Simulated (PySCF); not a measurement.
Method: PBE-D3(BJ)/def2-TZVP // B3LYP-D3(BJ)/def2-SVP in PySCF. Gas-phase values, no solvent. One relaxed conformer stands for a flexible species; it need not be the lowest. Excitations are Tamm–Dancoff values on a coarser integration grid. The basis has no diffuse functions, so Rydberg states are missing or too high.

Reference species (SMILES): `c1(C(=C)C=C)ccc(cc1)[SiH3]` (C–C–C–C torsion -170°, C–C–C–C torsion -127°) (neutral, multiplicity 1).

```
Quantity                                       Result
-------------------------------------------  --------
T1 excitation (TDA)                           3.02 eV
brightest of the four lowest singlets (TDA)   4.42 eV
LUMO                                         -2.12 eV
```

Changed species: `C=C/C=C/c1ccccc1[SiH3]` (C–C–C–C torsion 180°, C–C–C–C torsion -11°).

Problem. What does the change do to the T1 excitation (TDA), brightest of the four lowest singlets (TDA) and LUMO?

Solution. the T1 excitation (TDA) decreases by 0.61 eV, to 2.41 eV; the brightest of the four lowest singlets (TDA) drops by 0.21 eV, to 4.21 eV; the LUMO falls by 0.43 eV, to -2.55 eV.
